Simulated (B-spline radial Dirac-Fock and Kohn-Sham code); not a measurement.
# Electron momentum distribution of Fm⁺: Compton profiles

System: fermium as Fm⁺ in the configuration [Rn] 5f13 (an excited configuration).

Input file task.json (cfg lists n, l and occupation; rrms is the nuclear radius in fm):

```json
{"items": [{
  "Z": 100,
  "q": 1,
  "cfg": [[1, 0, 2], [2, 0, 2], [2, 1, 6], [3, 0, 2], [3, 1, 6], [3, 2, 10], [4, 0, 2], [4, 1, 6], [4, 2, 10], [4, 3, 14], [5, 0, 2], [5, 1, 6], [5, 2, 10], [5, 3, 13], [6, 0, 2], [6, 1, 6]],
  "A": 257,
  "rrms": 5.8852,
  "do": ["scatter"],
  "s": [0.0, 0.08, 0.1, 0.12, 0.15, 0.18, 0.22, 0.27, 0.33, 0.4, 0.49, 0.6, 0.74, 0.9, 1.11, 1.36, 1.66, 2.04, 2.5, 3.06, 3.75, 4.59, 5.63],
  "pz": [0, 0.1, 0.2, 0.3, 0.4, 0.5, 0.6, 0.8, 1.0, 1.2, 1.4, 1.6, 1.8, 2.0, 2.5, 3.0, 4.0, 5.0, 7.0, 10.0, 15.0, 20.0, 30.0, 40.0, 60.0, 100.0],
  "hv_scatter": [1000, 2000, 8047.8, 17479.3, 30000, 50000, 100000, 1000000]
}]}
```

Launch: `python xray_run.py task.json out`

Method: the impulse approximation on Dirac-Fock densities. Computed with an atomic code on a B-spline grid. pz is in atomic units of momentum; subshell profiles are per electron, for a selection of subshells; open shells are spread over both j values by their weights.

```
 pz   J total   J 4d3/2   J 5d5/2   J 6s1/2   J 6p3/2
0.8     9.020    0.0515     0.126     0.227     0.301
  1     8.388    0.0515     0.126     0.152     0.223
1.2     7.774    0.0515     0.125    0.0972     0.152
1.4     7.233    0.0515     0.124    0.0638    0.0959
1.6     6.780    0.0515     0.122    0.0466    0.0579
1.8     6.399    0.0514     0.119    0.0397    0.0350
  2     6.068    0.0514     0.116    0.0381    0.0229
2.5     5.332    0.0513     0.102    0.0368    0.0153
  3     4.627    0.0511    0.0831    0.0290    0.0150
  4     3.391    0.0499    0.0447    0.0106   0.00882
  5     2.590    0.0471    0.0193   0.00481   0.00324
  7     1.845    0.0365   0.00577   0.00383   0.00153
 10     1.212    0.0170   0.00467  0.000828  0.000697
 15    0.6157   0.00314  0.000873  0.000482  0.000168
 20    0.3554   0.00216  0.000417  0.000129  0.000113
 30    0.1459   0.00131  0.000260  5.31e-05  1.45e-05
 40   0.07153  0.000448  8.34e-05  2.45e-05  1.15e-05
 60   0.02394  4.72e-05  7.50e-06  2.25e-06  4.85e-06
100  0.005964  1.38e-06    < 1e-6  1.39e-06    < 1e-6
```

Q: What is the peak value J(0), and which subshell contributes most to it?

A: J(0) = 10.23. The 6p3/2 subshell gives the largest part, 16 %.

Mean momentum ⟨p⟩ by subshell (a.u.): 1s1/2 132, 2s1/2 46.8, 2p1/2 60.3, 2p3/2 45.6, 3s1/2 22.8, 3p1/2 27.1, 3p3/2 22.7, 3d3/2 27.3, 3d5/2 26.0, 4s1/2 12.3, 4p1/2 13.8, 4p3/2 12.1, 4d3/2 13.6, 4d5/2 13.1, 4f5/2 14.5, 4f7/2 14.3, 5s1/2 6.33, 5p1/2 6.83, 5p3/2 5.96, 5d3/2 6.12, 5d5/2 5.87, 5f5/2 4.67, 5f7/2 4.46, 6s1/2 2.56, 6p1/2 2.59, 6p3/2 2.03.
